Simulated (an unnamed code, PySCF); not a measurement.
Two conformers of C2H5BO (SMILES C=CBO), B3LYP-D3(BJ)/def2-TZVP minima.
Conformer 1 (charge 0, multiplicity 1, Z-matrix in Å and degrees):
```
C
C 1 1.3358
H 2 1.0847 1 122.86
H 2 1.0852 3 116.13 1 180.00
H 1 1.0880 2 118.47 3 0.00
B 1 1.5443 5 119.90 2 -179.99
O 6 1.3610 1 118.96 5 0.03
H 7 0.9619 6 113.78 1 179.99
H 6 1.2001 7 120.06 8 0.00
```
Conformer 2 (charge 0, multiplicity 1, Z-matrix in Å and degrees):
```
C
C 1 1.3349
H 2 1.0842 1 122.80
H 2 1.0870 3 115.20 1 178.47
H 1 1.0875 2 117.37 3 1.08
B 1 1.5598 5 118.63 2 -176.37
O 6 1.3576 1 122.69 5 -157.48
H 7 0.9648 6 113.79 1 3.48
H 6 1.1940 7 115.62 8 -177.13
```

No zero-point or thermal terms.

Cores are frozen in the correlated methods. CBS: X⁻³ extrapolation of the correlation energy, Hartree–Fock from the larger set.

The values were computed with the unnamed code with Gaussian orbitals; PySCF for the dispersion terms. Each number belongs to the level named beside it.

Question: Estimate the electronic energy of conformer 2 less that of conformer 1 that r2SCAN-D3(BJ)/def2-TZVPP returns for this input.

Answer: 108 meV

Question: What is the computed electronic energy of conformer 2 less that of conformer 1 (BHLYP-D4/def2-TZVPP)?

Answer: 117 meV

Question: Give the electronic energy of conformer 2 less that of conformer 1 at the level MP2/CBS(cc-pVTZ, cc-pVQZ) + ΔCCSD(T)/cc-pVTZ.

Answer: 102 meV
